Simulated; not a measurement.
Consider the cleavage of the Si–Ga bond: `C[Si](C)(C)[Ga]([Cl])[Cl]` + `NN` → `C[Si](C)(C)NN` + `[Cl][GaH][Cl]`.

Gas-phase electronic energies from the program, PBE0-D4/def2-TZVP geometries. CCSD(T)/CBS adds triple-zeta CCSD(T) − MP2 to the extrapolated MP2 energy (def2 sets, frozen cores). This one scheme is used for every species. DFT in def2-TZVPP. For Ga outer-core shells are correlated without core-valence functions, which leaves a few kJ/mol of doubt a bond. Scalar relativity is left out up to krypton. One conformer a species, not always the lowest.

`C[Si](C)(C)[Ga]([Cl])[Cl]`:

```xyz
16

C     1.557    1.056   -0.269
Si   -0.030    0.097    0.000
C    -0.954    0.716    1.505
C    -1.106    0.169   -1.533
Ga    0.567   -2.212    0.357
Cl    1.761   -3.346   -1.038
Cl   -0.010   -3.398    2.063
H     2.198    1.031    0.615
H     2.125    0.654   -1.111
H     1.326    2.103   -0.486
H    -1.862    0.135    1.680
H    -1.241    1.763    1.367
H    -0.338    0.651    2.405
H    -2.037   -0.388   -1.400
H    -1.367    1.209   -1.753
H    -0.587   -0.239   -2.403
```

`NN`:

Cartesian coordinates in Å:
```
N -0.395 0.616 0.119
N 0.429 -0.519 0.309
H -0.497 0.866 -0.859
H -1.311 0.406 0.490
H 0.392 -1.165 -0.472
H 1.383 -0.203 0.414
```

`C[Si](C)(C)NN`:

Z-matrix (Å, degrees):
```
C
Si 1 1.877
H 1 1.094 2 111.1
H 1 1.093 2 111.2 3 120.3
H 1 1.094 2 111.5 3 -119.3
C 2 1.869 1 110.5 3 -64.6
C 2 1.872 1 107.9 3 57.5
N 2 1.728 1 111.7 3 177.6
H 6 1.093 2 111.2 1 179.2
H 6 1.093 2 111.4 1 -60.1
H 6 1.093 2 110.7 1 59.4
H 7 1.093 2 111.0 1 -176.8
H 7 1.094 2 111.2 1 63.0
H 7 1.094 2 111.1 1 -56.4
N 8 1.410 2 124.1 1 -57.1
H 8 1.006 2 122.2 1 102.8
H 15 1.014 8 111.1 2 48.4
H 15 1.013 8 109.9 2 -71.3
```

`[Cl][GaH][Cl]`:

Z-matrix (Å, degrees):
```
Ga
Cl 1 2.128
Cl 1 2.128 2 115.1
H 1 1.545 2 122.4 3 180.0
```

```
                    species  BLYP-D4 energy (Eh)
`C[Si](C)(C)[Ga]([Cl])[Cl]`          -3254.74906
                       `NN`           -111.88293
            `C[Si](C)(C)NN`           -520.57639
            `[Cl][GaH][Cl]`          -2846.05816
```

Q: Work out ΔE.

A: ΔE = (-520.57639) + (-2846.05816) − (-3254.74906) − (-111.88293) = -0.00256 Eh = -6.7 kJ/mol. CCSD(T)/CBS gives -14.9 kJ/mol.

Largest T1 diagnostic among the species: 0.011.

In def2-TZVPP, CCSD(T) changes the Hartree–Fock value by +14.8 kJ/mol (the triples alone add +2.3 kJ/mol) and MP2 changes it by +13.1 kJ/mol. At CCSD(T), def2-SVP lies −5.9 kJ/mol from the extrapolated value and def2-TZVPP −2.6 kJ/mol. From PBE to PBE0 (25 % exact exchange), in def2-TZVPP and without D4, ΔE moves by −6.7 kJ/mol.

Wall-clock times of runs on species here (4 to 18 atoms): BLYP-D4/def2-TZVPP single point (4 runs), 0.65 to 2.9 s each on 2 to 8 threads, plus one NVIDIA H100 GPU for one of the runs; PBE0-D4/def2-TZVPP single point (4 runs), 0.75 to 3.7 s each on 2 to 8 threads, plus one NVIDIA H100 GPU for one of the runs; CCSD(T)/def2-TZVPP single point (4 runs), 2.1 to 25 s each on 2 threads, plus one NVIDIA H100 GPU for 2 of the runs; PBE0-D4/def2-TZVP vibrational analysis (3 runs), 9 s to 2.4 min each on 2 threads, plus one NVIDIA H100 GPU for one of the runs. They ran on AMD EPYC 7R13 or Arm Neoverse V2 (where recorded). Some hosts and some GPUs were shared, and the program was a development build.
